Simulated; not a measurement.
Dispersion coefficients C6 (hartree bohr^6) between ground-configuration atoms and ions, from the Casimir-Polder integral (3/pi) of alpha_A(iw) alpha_B(iw). Calculated with a radial shooting solver on a logarithmic mesh with Libxc functionals: scalar-relativistic Kohn-Sham, LDA (Slater exchange, Perdew-Wang correlation), spin-polarised, spherical densities, finite nucleus; open shells are filled with parallel spins first (spin-orbit coupling, left out, can overturn this in heavy ions); Fermi nuclear charge, rms radius of each element as measured or else 0.836 A^(1/3) + 0.57 fm. Response by self-consistent Sternheimer equations with the Hartree and adiabatic LDA kernel, the relativistic mass of each level held fixed and spin-orbit coupling left out. For heavy and open-shell atoms this level of theory can miss by tens of per cent.

| C6 | Ne2+ | Al | Lr | Bi3+ | Cu2+ | Tl3+ | Es | Pr2+ |
|---|---|---|---|---|---|---|---|---|
| Ne2+ | 1.108 |  |  |  |  |  |  |  |
| Al | 15.07 | 578.9 |  |  |  |  |  |  |
| Lr | 30.74 | 1192 | 2520 |  |  |  |  |  |
| Bi3+ | 7.644 | 140.8 | 282.0 | 57.58 |  |  |  |  |
| Cu2+ | 3.106 | 51.12 | 103.0 | 22.59 | 8.991 |  |  |  |
| Tl3+ | 5.879 | 89.29 | 180.4 | 41.97 | 16.82 | 31.65 |  |  |
| Es | 26.83 | 957.4 | 1991 | 241.0 | 88.65 | 156.3 | 1597 |  |
| Pr2+ | 8.326 | 163.7 | 334.0 | 63.53 | 24.80 | 45.98 | 280.3 | 71.08 |

Static polarisabilities (bohr^3): Ne2+ ([He] 2s2 2p4) 0.8725, Al ([Ne] 3s2 3p1) 65.84, Lr ([Rn] 5f14 7s2 7p1) 169.4, Bi3+ ([Hg]) 9.389, Cu2+ ([Ar] 3d9) 3.250, Tl3+ ([Xe] 4f14 5d10) 5.379, Es ([Rn] 5f11 7s2) 113.6, Pr2+ ([Xe] 4f3) 15.74. The combination rule 2 Ca Cb / ((alpha_b/alpha_a) Ca + (alpha_a/alpha_b) Cb) gives 309.1 for Pr2+-Es, against 280.3 from the integral.

Cost: 8 timed runs behind this took 0.47 to 3.8 s of wall time each (median 1.9 s), on one thread (processor not recorded).
